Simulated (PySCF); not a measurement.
Method: B3LYP-D3(BJ)/def2-TZVP // B3LYP-D3(BJ)/def2-SVP in PySCF 2.14.0. Isolated molecules, 0 K electronic values unless said otherwise. B3LYP has the VWN-RPA correlation part, as in Gaussian. Delta-SCF ions had no search for a lower state. Excitations are Tamm–Dancoff values on a coarser integration grid. The basis has no diffuse functions, so Rydberg states are missing or too high.

Reference species: [In(Cl)3(N(CH3)3)] (neutral, multiplicity 1).

```
Quantity                                   Value
--------------------------------------  --------
T1 excitation (TDA)                      4.81 eV
vertical ionisation energy (Delta-SCF)  10.29 eV
S1 oscillator strength                     0.000
```

Changed species: [In(Cl)3(NH3)] (adduct with NH3; the reference has adduct with N(CH3)3).

Problem. Give the shifts of the T1 excitation (TDA), vertical ionisation energy (Delta-SCF) and S1 oscillator strength.

Solution. the T1 excitation (TDA) drops by 0.06 eV, to 4.75 eV; the vertical ionisation energy (Delta-SCF) rises by 0.15 eV, to 10.44 eV; the S1 oscillator strength stays essentially unchanged.
